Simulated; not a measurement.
The same atomization along the group F, Cl, Br.

Computed with an electronic-structure code on PBE0-D4/def2-TZVP structures; ΔE is electronic, products minus reactants. CCSD(T)/CBS is the MP2 limit (def2-TZVPP, def2-QZVPP) plus CCSD(T) − MP2 in def2-TZVPP, frozen cores. This one scheme is used for every species, atoms too. No spin–orbit coupling; open shells (•) take unrestricted orbitals. Spin–orbit coupling would lower the free atoms: a little for C, Cl, F, O; clearly for Br. For Br outer-core shells are correlated without core-valence functions, so the limit isn't a true one: a few kJ/mol of doubt a bond, and 10 to 20 or more in all where bonds break to atoms. Scalar relativity is left out up to krypton. Each species was taken in one conformer, which may not be the lowest.

| reaction | HF/CBS(def2) (kJ/mol) |
| --- | --- |
| `N=C(O)F` → F• + C• + 2 H• + N• + O• | 1521 |
| `N=C(O)Cl` → Cl• + C• + 2 H• + N• + O• | 1402 |
| `N=C(O)Br` → Br• + C• + 2 H• + N• + O• | 1323 |

Task: Give the CCSD(T)/CBS values in the same order. (An estimate is asked.)

Result: the program gave: 2394, 2244, 2171 kJ/mol.

Largest T1 diagnostic: 0.013, for `N=C(O)F`.

For atomizations the MP2-based limit and the directly extrapolated one differ by several kJ/mol either way, and by 10 to 25 for some Ge, Se and Sn compounds, so smaller differences from it don't rank the levels.

Wall-clock times of runs on species here (6 atoms): PBE0-D4/def2-TZVPP single point (3 runs), 1.2 to 2.2 s each; MP2/def2-QZVPP single point (3 runs), 6.5 to 12 s each; CCSD(T)/def2-TZVPP single point (3 runs), 21 to 52 s each; PBE0-D4/def2-TZVP vibrational analysis (3 runs), 36 to 67 s each. They ran on 2 threads of Arm Neoverse V1 or Arm Neoverse V2. The hosts were shared, so the times are rough. The program was a development build.
